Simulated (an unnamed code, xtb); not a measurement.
One start, two levels: ZrCl3(OH), start shape: tetrahedral.

```xyz
6

Zr    -0.2352     0.2961     0.1893
Cl     0.5874     2.0398     2.0247
Cl    -0.6418     1.5612    -2.1171
Cl    -2.5069    -0.8338     0.9942
O      1.3796    -1.3385    -0.1010
H      1.4168    -1.7247    -0.9901
```
Charge 0, spin multiplicity 1.

With GFN2-xTB in xtb the first stationary point (minimum) lies 63.6 kcal/mol below the start; the intended bonds are there, in a shape that is four-coordinate with largest angles of 117° and 116°; point group C3v.

Problem. What does PBE-D3(BJ)/def2-TZVP with def2 ECPs, restricted as run in the unnamed code give from the same start?

Solution. The same connectivity: the first stationary point (minimum) lies 67.8 kcal/mol below the start; the intended bonds are there, in a shape that is tetrahedral; point group C3v.
Bonds (Å): Zr1–Cl2 2.348, Zr1–Cl3 2.348, Zr1–Cl4 2.348, Zr1–O5 1.895, O5–H6 0.964; angles (°): Cl2–Zr1–Cl3 109.7, Cl2–Zr1–Cl4 109.7, Cl2–Zr1–O5 109.2, Cl3–Zr1–Cl4 109.7, Cl3–Zr1–O5 109.2, Cl4–Zr1–O5 109.2, Zr1–O5–H6 179.8.  Bonds are judged by distance (1.2 times the sum of covalent radii, 1.32 for bridging hydrogen, 1.5 where pieces are held stiffly; atoms across a flat four-ring of two O, N, S or halogen bridges, and doubly bridged s-block atoms, are not joined).
